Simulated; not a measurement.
`BC(=O)CCl` + NH₃ → `NC(=O)CCl` + BH₃  (substitution at a C–B bond)

Program: an electronic-structure code. Geometries: PBE0-D4/def2-TZVP. ΔE: electronic, gas phase. CBS: MP2 limit from def2 TZ/QZ plus the TZ coupled-cluster correction, frozen cores. This one scheme is used for every species. DFT in def2-TZVPP. One conformer a species, not always the lowest. Close contacts that the SMILES don't draw, and that count in the energies: Cl···B 2.37 Å in `BC(=O)CCl`.

`BC(=O)CCl`:

Cartesian coordinates in Å:
```
B -1.118 0.153 0.747
C -0.353 0.280 -0.641
O -0.755 0.685 -1.700
C 1.077 -0.218 -0.450
Cl 1.036 -0.663 1.295
H -1.215 1.115 1.446
H -1.812 -0.800 0.942
H 1.309 -1.106 -1.037
H 1.830 0.555 -0.601
```

NH₃:

Cartesian coordinates in Å:
```
N 0.204 0.033 0.192
H 0.573 -0.273 -0.700
H -0.477 -0.657 0.484
H -0.299 0.896 0.025
```

`NC(=O)CCl`:

```xyz
9

N    -0.658    1.076    0.526
C     0.202    0.534   -0.352
O     0.810    1.157   -1.196
C     0.428   -0.966   -0.282
Cl   -0.488   -1.852    0.961
H    -0.816    2.067    0.490
H    -1.135    0.509    1.204
H     1.488   -1.136   -0.098
H     0.169   -1.389   -1.251
```

BH₃:

Cartesian coordinates in Å:
```
B 0.000 0.000 0.000
H -0.463 -0.867 -0.677
H 1.082 0.437 -0.248
H -0.620 0.430 0.925
```

CCSD(T)/CBS gives -0.27 eV.

(1) Another level gave -0.45 eV. Which?
A. BHLYP-D4/def2-TZVPP
B. B97M-V/def2-TZVPP
C. revPBE/def2-TZVPP
D. HF/def2-TZVPP

Largest T1 diagnostic among the species: 0.015.

## Answers

(1) A. BHLYP-D4 -0.45, B97M-V -0.32, HF/def2-TZVPP -0.62, revPBE -0.23 eV.

From r2SCAN to r2SCAN0 (25 % exact exchange), in def2-TZVPP and without D4, ΔE moves by −0.05 eV. At CCSD(T), def2-SVP lies −0.15 eV from the extrapolated value and def2-TZVPP −0.02 eV. In def2-TZVPP, CCSD(T) changes the Hartree–Fock value by +0.33 eV (the triples alone add +0.04 eV) and MP2 changes it by +0.29 eV.

CCSD(T)/CBS has its own doubt, a few kJ/mol and more with outer-core shells, so smaller differences from it don't rank the levels.

Wall-clock times of runs on species here (4 to 9 atoms): PBE0-D4/def2-TZVPP single point (4 runs), 0.45 to 4.4 s each; BHLYP-D4/def2-TZVPP single point (4 runs), 0.4 to 4.9 s each; CCSD(T)/def2-SVP single point (4 runs), 0.3 to 7 s each; PBE0-D4/def2-TZVP relaxation (4 runs), 2 to 42 s each; CCSD(T)/def2-TZVPP single point (4 runs), 0.85 s to 3.4 min each; PBE0-D4/def2-TZVP vibrational analysis (4 runs), 3.5 s to 3.4 min each. They ran on 2 threads of various AMD EPYC and Arm Neoverse processors (where recorded). Some hosts were shared, so the times are rough. The program was a development build.
